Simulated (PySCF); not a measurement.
## Computed spin Hamiltonian

Species: C₇H₁₃ (doublet state).
Cartesian coordinates in Å at the GFN2-xTB level; atoms count from 1:
```xyz
20
C7H13 angstrom
C      0.793    1.616   -0.343
C      0.217    0.338    0.115
C      1.153   -0.847   -0.169
C      2.444   -0.746    0.633
C     -1.124    0.099   -0.587
C     -2.378    0.713   -0.048
C     -2.162   -0.767    0.061
H      0.569    2.534    0.163
H      1.295    1.667   -1.290
H      0.020    0.388    1.192
H      0.636   -1.776    0.082
H      1.384   -0.869   -1.236
H      3.106   -1.577    0.402
H      2.958    0.184    0.400
H      2.233   -0.760    1.700
H     -1.030    0.036   -1.665
H     -3.116    1.081   -0.744
H     -2.308    1.299    0.856
H     -1.946   -1.176    1.037
H     -2.749   -1.425   -0.563
```

The hyperfine couplings belong to this conformer and change with its torsions.

Identity: `[CH2][C@H](CC)C1CC1` [radical].

Level of theory: PySCF 2.14.0, UKS B3LYP, pcH-1 on C H, non-relativistic, mean-field spin-orbit, GIAO. Isolated species at its GFN2-xTB geometry (one conformer only). Couplings are sensitive to structure, and on GFN2-xTB geometries they can be far from those on DFT ones. Stability of the SCF solution: not tested.

| Item | Value |
| --- | --- |
| g1, g2, g3 | 2.00217, 2.00273, 2.00284 |
| g_iso | 2.00258 |
| Form of g | rhombic: the two nearest values differ by 16 % of g3 − g1 |
| ⟨S²⟩ | 0.7536 (exact 0.7500) |
| α and β electrons | 28, 27 |
| HOMO–LUMO gap, α and β orbitals | 6.87, 6.17 eV |

Isotropic coupling and dipolar principal values T1 to T3, in MHz; ρ(0) is the spin density at the nucleus:

```csv
atom,isotope,a_iso,T1,T2,T3,Mulliken spin population,ρ(0) (bohr⁻³)
C1,13C,94.9,-81.3,-80.6,161.9,1.08,0.0844
C2,13C,-29.7,-2.2,0.0,2.2,-0.08,-0.0264
C3,13C,17.6,-2.5,-2.0,4.4,0.01,0.0156
C4,13C,3.4,-1.6,-0.4,2.0,0.01,0.0030
C5,13C,94.2,-5.7,-5.6,11.3,0.04,0.0838
C6,13C,-0.2,-0.6,-0.4,1.0,0.00,-0.0002
C7,13C,8.9,-2.2,-2.0,4.2,0.02,0.0079
H8,1H,-62.1,-39.4,-0.1,39.4,-0.05,-0.0139
H9,1H,-61.3,-39.2,-0.2,39.5,-0.04,-0.0137
H10,1H,22.5,-5.5,-4.1,9.7,0.01,0.0050
H11,1H,-0.3,-2.4,-1.4,3.8,0.00,-0.0001
H12,1H,-1.9,-3.2,-2.9,6.0,0.00,-0.0004
H13,1H,-0.6,-1.6,-1.1,2.7,0.00,-0.0001
H14,1H,2.1,-5.8,-3.3,9.0,0.00,0.0005
H15,1H,0.4,-2.0,-1.7,3.7,0.00,0.0001
H16,1H,-3.6,-5.3,-2.4,7.7,0.00,-0.0008
H17,1H,0.2,-1.6,-1.1,2.6,0.00,0.0001
H18,1H,2.1,-2.2,-1.7,3.9,0.00,0.0005
H19,1H,-1.0,-1.8,-0.7,2.5,0.00,-0.0002
H20,1H,3.9,-1.7,-0.6,2.3,0.00,0.0009
```

The Mulliken spin populations are largest on C1 (+1.08) and C2 (-0.08). C1 is the only atom above +0.15. The angles at C1 add up to 359.1°, so it is planar; its axial dipolar tensor and the negative couplings of its protons fit spin in a p orbital normal to that plane.

Axes: g3 points within 15° of the C1–H9 bond.

Under fast tumbling the dipolar parts average out, and these isotropic splittings remain (the largest six): 2 × 1H (H8/H9, I = 1/2, 3 lines) with 2.20 mT, 1 × 1H (H10, I = 1/2, 2 lines) with 0.80 mT, 1 × 1H (H20, I = 1/2, 2 lines) with 0.14 mT, 1 × 1H (H16, I = 1/2, 2 lines) with 0.13 mT, 1 × 1H (H18, I = 1/2, 2 lines) with 0.07 mT and 1 × 1H (H12, I = 1/2, 2 lines) with 0.07 mT.

Means are taken over nuclei equivalent by connectivity, which assumes that they swap fast.

The 13C coupling of C1 (94.9 MHz) shows only in satellite lines or after enrichment, since that isotope makes up about 1.07 % of natural carbon.

β density exceeds α density at some nuclei, such as C2 (-0.0264) and H8/H9 (-0.0138), spin density in bohr⁻³. In a single determinant that takes different orbitals for the two spins, that is spin polarisation.

The run took 2.3 min (grids of density and orbitals included) on one thread of an AMD EPYC (shared host), and the process peaked at 0.97 GiB of memory.
